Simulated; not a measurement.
Basis sets compared for InEt2(iBu) (C₈H₁₉In). Total charge 0; singlet. Geometry r2SCAN-D4/def2-SVP. The program on 4 threads of Arm Neoverse V2 on a shared host; times are rough, and most runs start from earlier orbitals.

| atom | x (Å) | y (Å) | z (Å) |
| --- | --- | --- | --- |
| In1 | 0.253 | 0.363 | -0.632 |
| C2 | 2.376 | 0.805 | -1.003 |
| C3 | 2.602 | 1.753 | -2.184 |
| H4 | 2.882 | -0.161 | -1.188 |
| H5 | 2.816 | 1.217 | -0.079 |
| H6 | 3.675 | 1.937 | -2.372 |
| H7 | 2.180 | 1.354 | -3.123 |
| H8 | 2.138 | 2.741 | -2.019 |
| C9 | -0.903 | -0.656 | -2.201 |
| C10 | -2.404 | -0.761 | -1.942 |
| H11 | -0.452 | -1.659 | -2.317 |
| H12 | -0.699 | -0.135 | -3.155 |
| H13 | -2.933 | -1.301 | -2.749 |
| H14 | -2.624 | -1.296 | -1.003 |
| H15 | -2.879 | 0.232 | -1.857 |
| C16 | -0.721 | 0.962 | 1.258 |
| C17 | -0.616 | -0.124 | 2.336 |
| C18 | 0.840 | -0.452 | 2.666 |
| C19 | -1.379 | -1.387 | 1.938 |
| H20 | -1.779 | 1.200 | 1.052 |
| H21 | -0.239 | 1.894 | 1.604 |
| H22 | -1.084 | 0.260 | 3.267 |
| H23 | 1.351 | -0.900 | 1.791 |
| H24 | 0.919 | -1.175 | 3.494 |
| H25 | 1.406 | 0.451 | 2.945 |
| H26 | -0.938 | -1.844 | 1.031 |
| H27 | -2.434 | -1.166 | 1.711 |
| H28 | -1.354 | -2.149 | 2.734 |

In the def2 sets In takes a core potential; there is no spin–orbit coupling.

Binding counts from free atoms (In doublet, C triplet, H doublet) in the same basis, without a counterpoise term.

| level | functions | energy (Eh) | HOMO (eV) | LUMO (eV) | binding per atom (eV) | wall time |
| --- | --- | --- | --- | --- | --- | --- |
| PBE-D4/def2-SVP | 233 | -505.7234 | -5.18 | -1.61 | 4.01 | 3.5 s |
| PBE0-D4/def2-SVP | 233 | -505.7947 | -6.33 | -0.88 | 3.98 | 6 s |

Problem. Estimate the rows for PBE-D4/def2-TZVP, PBE0-D4/def2-TZVP.

Solution. 
```
            level  functions  energy (Eh)  HOMO (eV)  LUMO (eV)  binding per atom (eV)  wall time
 PBE-D4/def2-TZVP        412    -506.0776      -5.26      -1.72                   3.98      6.5 s
PBE0-D4/def2-TZVP        412    -506.1371      -6.36      -0.97                   3.95       14 s
```
